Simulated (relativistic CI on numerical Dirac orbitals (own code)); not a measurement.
## Slater and spin-orbit integrals, Th

Calculated at this level of theory: Dirac-Coulomb-Breit CI, orbitals from a KLI potential per configuration, model QED (radiative potential, 1s self-energy scaled to tabulated hydrogen-like ionisation energies), valence Slater integrals scaled by 0.85, P86 correlation energy added to each configuration (own radial code, finite nucleus).

Slater integrals F^k, G^k are unscaled and averaged over j, outside the closed core [Rn]; ζ comes from projecting the Hamiltonian with its Breit term on Σ l·s of the shell.

- 6d2.7s2: F^2(6d,6d) = 31217, F^4(6d,6d) = 20396, ζ(6d) = 1019.6 cm⁻¹; <r>(6d) = 3.267, <r^2>(6d) = 12.73 (bohr units).
- 6d3.7s: F^2(6d,6d) = 30245, F^4(6d,6d) = 19697, ζ(6d) = 878.58, G^2(6d,7s) = 20403 cm⁻¹; <r>(6d) = 3.357, <r^2>(6d) = 13.49, <r>(7s) = 4.218, <r^2>(7s) = 20.12 (bohr units).
- 6d.7s2.5f: ζ(6d) = 724.97, F^2(6d,5f) = 24492, F^4(6d,5f) = 13747, G^1(6d,5f) = 20714, G^3(6d,5f) = 13530, G^5(6d,5f) = 9684.7, ζ(5f) = 1115.7 cm⁻¹; <r>(6d) = 3.544, <r^2>(6d) = 15.14, <r>(5f) = 1.918, <r^2>(5f) = 5.177 (bohr units).

(1) Give the Racah parameters of the d shell in 6d2.7s2.

In this model ζ of a weakly bound d, f or g electron outside closed shells comes out too small, for d by up to a factor of two or three and at times with the wrong sign; that of an outer p electron is too small as well.

Correlation outside the listed configurations is missing or only estimated: errors of thousands of cm⁻¹ between configurations and terms are usual at this charge. Rates and lifetimes follow the computed energies and can be off by large factors. The fine structure of a lone outer electron comes out too small, for d and f at times inverted, and misplaced configurations move strength between like terms. 20 of the 35 excited levels that our extract of the measured tables holds in this range could be paired (the sources list more); they are missed by 670 cm⁻¹ on average and 1423 at most, and levels without a partner can miss by more. Some levels of the ground configuration have no partner and can miss by 10 % or more.

Averages of the first 10 configurations, taken without configuration mixing, which lowers the lowest level and can move excited configurations by several eV; other configurations of the list can lie among them:

| Configuration | Parity | States | Average energy above the lowest level (eV) |
| --- | --- | --- | --- |
| 6d2.7s2 | even | 45 | 1.5 |
| 6d3.7s | even | 240 | 2.5 |
| 6d.7s2.5f | odd | 140 | 2.9 |
| 6d.7s2.7p | odd | 60 | 3.3 |
| 6d2.7s.7p | odd | 540 | 3.9 |
| 6d4 | even | 210 | 4.2 |
| 6d2.7s.5f | odd | 1260 | 4.3 |
| 6d3.7p | odd | 720 | 5.2 |
| 6d2.7s.7d | even | 900 | 6.1 |
| 6d.7s2.6f | odd | 140 | 6.5 |

Answers

(1) B = F²/49 − 5F⁴/441 = 406 cm⁻¹ and C = 35F⁴/441 = 1619 cm⁻¹; values fitted to spectra at such low charge are typically 15 to 30 % smaller.

Cost: the calculation behind this took 5.4 s on one thread of Arm Neoverse V2. The host was shared with other jobs.
